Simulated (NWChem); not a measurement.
Molecule: GaH$_{4}$SF; SMILES of its parts S.[F][GaH2]

```xyz
7

Ga     0.3976     0.7655     0.0534
H      1.2673     0.9840     1.3333
H      0.7744     0.9028    -1.4594
F     -1.3593     0.9417     0.3578
S     -0.0840    -1.8376     0.2081
H     -1.2940    -1.3194     0.5351
H     -0.4202    -1.9630    -1.0947
```
Atoms are numbered in this order, from 1.

Level: PBE0/def2-SVP (NWChem), optimised geometry, unscaled harmonic frequencies. 

### Question
List the harmonic frequencies with IR intensities, and the thermochemistry.

### Answer
```json
[
 {"frequency (cm⁻¹)": "130", "IR intensity (km/mol)": "27.0"},
 {"frequency (cm⁻¹)": "152", "IR intensity (km/mol)": "19.3"},
 {"frequency (cm⁻¹)": "169", "IR intensity (km/mol)": "22.7"},
 {"frequency (cm⁻¹)": "323", "IR intensity (km/mol)": "10.2"},
 {"frequency (cm⁻¹)": "409", "IR intensity (km/mol)": "49.9"},
 {"frequency (cm⁻¹)": "492", "IR intensity (km/mol)": "7.0"},
 {"frequency (cm⁻¹)": "537", "IR intensity (km/mol)": "62.2"},
 {"frequency (cm⁻¹)": "645", "IR intensity (km/mol)": "91.9"},
 {"frequency (cm⁻¹)": "670", "IR intensity (km/mol)": "229.5"},
 {"frequency (cm⁻¹)": "743", "IR intensity (km/mol)": "97.4"},
 {"frequency (cm⁻¹)": "1190", "IR intensity (km/mol)": "0.1"},
 {"frequency (cm⁻¹)": "1996", "IR intensity (km/mol)": "138.9"},
 {"frequency (cm⁻¹)": "2008", "IR intensity (km/mol)": "170.3"},
 {"frequency (cm⁻¹)": "2678", "IR intensity (km/mol)": "32.4"},
 {"frequency (cm⁻¹)": "2728", "IR intensity (km/mol)": "8.5"}
]
```

```yaml
zero_point_energy: 21.2 kcal/mol
thermal correction to the enthalpy at 298.15 K (with zero-point energy): 25.8 kcal/mol
heat capacity Cv: 20.0 cal/(mol K)
entropy at 298.15 K and 1 atm (symmetry number 1): 79.0 cal/(mol K)
dipole_moment: 2.92 D
```

Rigid rotor and harmonic oscillator.
